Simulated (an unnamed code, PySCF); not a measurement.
System: CsCl, net charge 0, singlet state. 
Coordinates optimised at B3LYP-D3(BJ)/def2-TZVP (unnamed code):
```
Cl
Cs 1 2.9596
```

Quantity: atomisation energy (electronic, to ground-state atoms), in kJ/mol. Cores are frozen in the correlated levels unless marked. Open shells are spin-unrestricted. No spin-orbit coupling. Frozen are the shells of the preceding noble gas and the d and f shells that filled before the atom's block. The outer core of K, Ca and their heavier congeners is not correlated, a term that matters for these elements. In def2 rows, elements after Kr have scalar-relativistic effective core potentials. CBS marks a two-point X^-3 extrapolation of the correlation energy; Hartree-Fock from the larger set.

```json
[
 {"level": "HF/def2-TZVPD", "program": "PySCF", "atomisation energy (kJ/mol)": "320.9"},
 {"level": "PBE-D4/def2-TZVPD", "program": "unnamed code + dftd4", "atomisation energy (kJ/mol)": "427.9"},
 {"level": "BP86-D4/def2-TZVPD", "program": "PySCF + dftd4", "atomisation energy (kJ/mol)": "428.9"},
 {"level": "B97M-V/def2-TZVPD", "program": "unnamed code", "atomisation energy (kJ/mol)": "427.8"},
 {"level": "B3LYP/def2-TZVPD", "program": "unnamed code", "atomisation energy (kJ/mol)": "414.2"},
 {"level": "PBE0-D4/def2-TZVP", "program": "unnamed code + dftd4", "atomisation energy (kJ/mol)": "422.1"},
 {"level": "r2SCAN0-D4/def2-TZVPD", "program": "unnamed code + dftd4", "atomisation energy (kJ/mol)": "429.0"},
 {"level": "PW6B95-D4/def2-TZVPD", "program": "PySCF + dftd4", "atomisation energy (kJ/mol)": "427.3"},
 {"level": "HSE06/def2-TZVPD", "program": "unnamed code", "atomisation energy (kJ/mol)": "423.0"},
 {"level": "wB97X-V/def2-TZVPD", "program": "unnamed code", "atomisation energy (kJ/mol)": "442.1"},
 {"level": "B2PLYP-D4/def2-TZVPD", "program": "unnamed code + dftd4", "atomisation energy (kJ/mol)": "422.1"},
 {"level": "MP2/def2-QZVPP", "program": "unnamed code", "atomisation energy (kJ/mol)": "446.9"},
 {"level": "RI-MP2/CBS(def2-TZVPP,def2-QZVPP)", "program": "unnamed code", "atomisation energy (kJ/mol)": "457.4"},
 {"level": "CCSD/def2-TZVPP", "program": "unnamed code", "atomisation energy (kJ/mol)": "407.2"}
]
```
